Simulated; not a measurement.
Values are calculated unless marked as measured or tabulated.
Correlation energies from several functionals, in hartree. Species: Fr [Rn] 7s1; Lr100+ [He] 2s1; Ga2+ [Ar] 3d10 4s1; Eu56+ [He] 2s2 2p3. Code: a radial shooting solver on a logarithmic mesh with Libxc functionals. Model: non-relativistic Kohn-Sham, exchange-only B88, spin-polarised, spherical densities, point nucleus. Every spin shell is full or empty, so the densities are truly spherical. Functionals are evaluated on that one density, not self-consistently.

[
 {"functional": "PW92", "Fr": "-9.0757", "Lr100+": "-0.42184", "Ga2+": "-2.6610", "Eu56+": "-0.88717"},
 {"functional": "PZ", "Fr": "-9.0863", "Lr100+": "-0.42274", "Ga2+": "-2.6562", "Eu56+": "-0.87191"},
 {"functional": "Wigner", "Fr": "-4.6652", "Lr100+": "-0.12010", "Ga2+": "-1.5303", "Eu56+": "-0.30102"},
 {"functional": "PBE", "Fr": "-5.3659", "Lr100+": "-0.058652", "Ga2+": "-1.4018", "Eu56+": "-0.22923"},
 {"functional": "PBEsol", "Fr": "-6.0015", "Lr100+": "-0.077963", "Ga2+": "-1.6048", "Eu56+": "-0.28535"},
 {"functional": "LYP", "Fr": "-4.7023", "Lr100+": "-0.097357", "Ga2+": "-1.4180", "Eu56+": "-0.29275"},
 {"functional": "PW91", "Fr": "-5.7534", "Lr100+": "-0.10151", "Ga2+": "-1.5243", "Eu56+": "-0.30949"},
 {"functional": "AM05", "Fr": "-8.5618", "Lr100+": "-0.36937", "Ga2+": "-2.4543", "Eu56+": "-0.79606"},
 {"functional": "TPSS", "Fr": "-5.3620", "Lr100+": "-0.057304", "Ga2+": "-1.4036", "Eu56+": "-0.23531"},
 {"functional": "revTPSS", "Fr": "-5.4076", "Lr100+": "-0.059046", "Ga2+": "-1.4239", "Eu56+": "-0.23927"},
 {"functional": "r2SCAN", "Fr": "-5.4168", "Lr100+": "-0.063890", "Ga2+": "-1.4205", "Eu56+": "-0.24352"},
 {"functional": "Tao-Mo", "Fr": "-5.2466", "Lr100+": "-0.041682", "Ga2+": "-1.3380", "Eu56+": "-0.20340"}
]

Run times: 4 timed runs behind this took 0.09 to 0.45 s of wall time each, on one thread (processor not recorded).
